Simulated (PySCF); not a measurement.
## Polarisability of `FC1=C[P@H+]1C(F)=C(F)F`

Species: C4H2F4P (charge +1).
Cartesian coordinates in Å at the GFN2-xTB level; atoms count from 1:
```xyz
11
C4H2F4P angstrom
F     -2.553    0.722    1.274
C     -1.945    0.206    0.276
C     -1.998   -0.082   -1.025
P     -0.441   -0.584   -0.293
C      0.990    0.466   -0.639
F      0.657    1.713   -0.954
C      2.255    0.024   -0.561
F      3.336    0.691   -0.778
F      2.469   -1.233   -0.235
H     -2.615   -0.005   -1.902
H     -0.151   -1.914   -0.068
```

Level: CAM-B3LYP/def2-SVPD (PySCF), static field, nuclei fixed, core orbitals frozen in the response. The polarisability tensor in these axes (au):

```
x   97.71 -4.88 -3.02
y   -4.88 55.52 -0.28
z   -3.02 -0.28 52.47
```

Problem. Give the principal values, the mean and the anisotropy Δα = √{½[(α1 − α2)² + (α2 − α3)² + (α1 − α3)²]}.

Solution. Principal values 52.14, 55.10 and 98.46 au; mean 68.57 au = 10.16 Å³ = 11.31 × 10⁻⁴⁰ C²·m²/J; Δα = 44.91 au (65 % of the mean).

Problem. Sum over states: ᾱ = Σ f/ω², ω in Eh. What share falls to these 8 lowest TDDFT singlets (eV, f)? 5.58, 0.2997; 6.19, 0.0356; 6.29, 0.0001; 6.33, 0.0099; 6.80, 0.0063; 7.31, 0.0485; 7.70, 0.0220; 7.76, 0.0062.

Solution. They add up to 9.12 au, 13.3 % of the 68.57 au; the largest single term is 7.12 au, from the state at 5.58 eV. Terms in order: 7.12, 0.69, 0.00, 0.18, 0.10, 0.67, 0.27, 0.08 au. Higher excitations give the rest. The strengths listed sum to 0.428.

Problem. Give the principal axes and the span of the nuclei along them.

Solution. Largest value along (0.99, -0.11, -0.06), where the nuclei span 5.98 Å; middle along (0.10, 0.97, -0.21), 3.79 Å; least along (0.09, 0.21, 0.97), 3.25 Å. The response follows the extents in order.

Problem. Rayleigh depolarisation ratio (linearly polarised light, static tensor)?

Solution. ρ = 3Δα²/(45ᾱ² + 4Δα²) = 6050.7/(211583 + 8067.5) = 0.0275.

Isolated species at its GFN2-xTB geometry (one conformer only).

Timing: the TDDFT CAM-B3LYP/def2-SVPD run behind this (11 atoms in its input) took 95 s on one thread (processor not recorded).
